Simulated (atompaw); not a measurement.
## Plane-wave convergence, PAW (atompaw) potential for uranium

uranium (U), PAW, made with atompaw 4.2.0.5 (PBE, scalar-relativistic). Core [Xe] 4f14, reference 5d10 5f3 6s2 6p6 6d1 7s2 7p0. Waves: 6s (bound): rc 2.30 bohr; 7s (bound): rc 2.20 bohr; 6p (bound): rc 2.10 bohr; 7p (bound, empty): rc 3.00 bohr; 5d (bound): rc 1.60 bohr; 6d (bound): rc 3.00 bohr; 5f (bound): rc 1.70 bohr; 5f channel at 0.5 Ry: rc 3.00 bohr. Local part: troulliermartins scheme with l = 4 at 0 Ry, radius 3.00 bohr. Core correction: smooth core density matched at 1.75 bohr. Augmentation charge: sinc compensation charge, radius 2.95 bohr; PAW radius 3.00 bohr; waves and projectors: custom polynom vanderbiltortho.

The pseudo-atom Hamiltonian at the reference potential is diagonalised in spherical Bessel functions j_l(qr) that vanish at 20 bohr, with q² up to the cutoff. All-electron valence levels (Ry): 6s -3.5176, 7s -0.3112, 6p -1.7080, 7p -0.0845, 5d -7.2748, 6d -0.1709, 5f -0.2456.

Problem. How do the lowest levels (Ry) of each channel move with the cutoff, and are there ghosts?

Solution.

```json
{"cutoff (Ry)": "8", "s #1": "-3.5143", "s #2": "-0.3100", "p #1": "-1.6770", "p #2": "-0.0842", "d #1": "-0.1697", "d #2": "0.0485", "f #1": "0.0938", "Σ f·Δε (mRy)": "72265.2"}
{"cutoff (Ry)": "12", "s #1": "-3.5170", "s #2": "-0.3110", "p #1": "-1.7073", "p #2": "-0.0843", "d #1": "-0.1729", "d #2": "0.0481", "f #1": "0.0938", "Σ f·Δε (mRy)": "72045.2"}
{"cutoff (Ry)": "18", "s #1": "-3.5175", "s #2": "-0.3112", "p #1": "-1.7077", "p #2": "-0.0844", "d #1": "-5.9311", "d #2": "-0.1709", "f #1": "0.0938", "Σ f·Δε (mRy)": "14457.4"}
{"cutoff (Ry)": "25", "s #1": "-3.5175", "s #2": "-0.3112", "p #1": "-1.7080", "p #2": "-0.0844", "d #1": "-7.0198", "d #2": "-0.1709", "f #1": "-0.0784", "Σ f·Δε (mRy)": "3051.5"}
{"cutoff (Ry)": "35", "s #1": "-3.5175", "s #2": "-0.3112", "p #1": "-1.7080", "p #2": "-0.0844", "d #1": "-7.2616", "d #2": "-0.1709", "f #1": "-0.2346", "Σ f·Δε (mRy)": "165.1"}
{"cutoff (Ry)": "45", "s #1": "-3.5175", "s #2": "-0.3112", "p #1": "-1.7080", "p #2": "-0.0844", "d #1": "-7.2682", "d #2": "-0.1709", "f #1": "-0.2419", "Σ f·Δε (mRy)": "77.4"}
{"cutoff (Ry)": "55", "s #1": "-3.5176", "s #2": "-0.3112", "p #1": "-1.7080", "p #2": "-0.0844", "d #1": "-7.2716", "d #2": "-0.1709", "f #1": "-0.2429", "Σ f·Δε (mRy)": "40.3"}
{"cutoff (Ry)": "70", "s #1": "-3.5176", "s #2": "-0.3112", "p #1": "-1.7080", "p #2": "-0.0844", "d #1": "-7.2743", "d #2": "-0.1709", "f #1": "-0.2452", "Σ f·Δε (mRy)": "6.2"}
{"cutoff (Ry)": "90", "s #1": "-3.5176", "s #2": "-0.3112", "p #1": "-1.7080", "p #2": "-0.0844", "d #1": "-7.2745", "d #2": "-0.1709", "f #1": "-0.2454", "Σ f·Δε (mRy)": "3.8"}
{"cutoff (Ry)": "110", "s #1": "-3.5176", "s #2": "-0.3112", "p #1": "-1.7080", "p #2": "-0.0844", "d #1": "-7.2747", "d #2": "-0.1709", "f #1": "-0.2456", "Σ f·Δε (mRy)": "0.9"}
{"cutoff (Ry)": "140", "s #1": "-3.5176", "s #2": "-0.3112", "p #1": "-1.7080", "p #2": "-0.0844", "d #1": "-7.2748", "d #2": "-0.1709", "f #1": "-0.2456", "Σ f·Δε (mRy)": "0.4"}
{"cutoff (Ry)": "400", "s #1": "-3.5176", "s #2": "-0.3112", "p #1": "-1.7080", "p #2": "-0.0844", "d #1": "-7.2748", "d #2": "-0.1709", "f #1": "-0.2456", "Σ f·Δε (mRy)": "0.0"}
```

Result: no extra level below or beside the all-electron valence levels (s, p, d, f tested); 10 mRy is reached at 70 Ry and 1 mRy at 110 Ry.

Cost: the atompaw run behind this needed 21 s on one thread (processor not recorded).
